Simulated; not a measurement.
The numbers below are computed, except where a source is named.
Species: Cf XXVIII. Configuration: [Xe] 4f14 5d3 (the NIST ground configuration).

Code: a radial shooting solver on a logarithmic mesh with Libxc functionals. Model: scalar-relativistic Kohn-Sham, PBE, spin-polarised, spherical densities, finite nucleus; open shells are filled with parallel spins first (spin-orbit coupling, left out, can overturn this in heavy ions); Fermi nuclear charge, rms radius 5.84 fm (estimated from 0.836 A^(1/3) + 0.57 fm).

Energy parts (hartree):
| part | energy |
|---|---|
| total | -32623.2785 |
| kinetic | 39494.0737 |
| electron-nucleus | -81673.7143 |
| Hartree | 10056.7933 |
| exchange-correlation | -500.4312 |

Orbitals (lengths in bohr, moments of r in powers of bohr):
| orbital | occ. | eigenvalue (hartree) | <r> | <r^2> |
|---|---|---|---|---|
| 1s up | 1 | -5005.947 | 0.01240 | 0.0002180 |
| 1s down | 1 | -5005.947 | 0.01240 | 0.0002180 |
| 2s up | 1 | -981.2165 | 0.05199 | 0.003227 |
| 2s down | 1 | -981.1791 | 0.05199 | 0.003227 |
| 2p up | 3 | -801.1577 | 0.04935 | 0.002991 |
| 2p down | 3 | -801.1248 | 0.04935 | 0.002991 |
| 3s up | 1 | -272.3231 | 0.1342 | 0.02066 |
| 3s down | 1 | -272.3066 | 0.1342 | 0.02066 |
| 3p up | 3 | -223.0288 | 0.1399 | 0.02274 |
| 3p down | 3 | -223.0110 | 0.1399 | 0.02274 |
| 3d up | 5 | -184.3619 | 0.1277 | 0.01903 |
| 3d down | 5 | -184.3331 | 0.1277 | 0.01903 |
| 4s up | 1 | -90.73112 | 0.2877 | 0.09335 |
| 4s down | 1 | -90.69719 | 0.2877 | 0.09335 |
| 4p up | 3 | -74.56281 | 0.3120 | 0.1104 |
| 4p down | 3 | -74.53111 | 0.3119 | 0.1104 |
| 4d up | 5 | -59.77160 | 0.3214 | 0.1186 |
| 4d down | 5 | -59.73321 | 0.3213 | 0.1185 |
| 4f up | 7 | -44.70990 | 0.3098 | 0.1111 |
| 4f down | 7 | -44.66956 | 0.3095 | 0.1108 |
| 5s up | 1 | -39.09652 | 0.5643 | 0.3546 |
| 5s down | 1 | -38.92005 | 0.5631 | 0.3533 |
| 5p up | 3 | -33.46556 | 0.6202 | 0.4294 |
| 5p down | 3 | -33.26319 | 0.6195 | 0.4286 |
| 5d up | 3 | -27.82468 | 0.6736 | 0.5094 |
| 5d down | 0 | -27.61579 | 0.6737 | 0.5098 |
| 6s up | 0 | -21.69726 | 0.9678 | 1.039 |
| 6s down | 0 | -21.57425 | 0.9700 | 1.044 |
| 6p up | 0 | -19.23247 | 1.055 | 1.238 |
| 6p down | 0 | -19.12375 | 1.057 | 1.242 |

The highest occupied level is 5d up at -757.15 eV. Spin moment in Bohr magnetons: 3. The spin density at the nucleus is -130.7 e/bohr^3 (1s -3.4, 2s -32.9, 3s 4.6, 4s 27.0, 5s -126.0). The electron density at the nucleus is 1.149e+07 e/bohr^3 (large components only).

The run behind this took 0.29 s on one thread (processor not recorded).
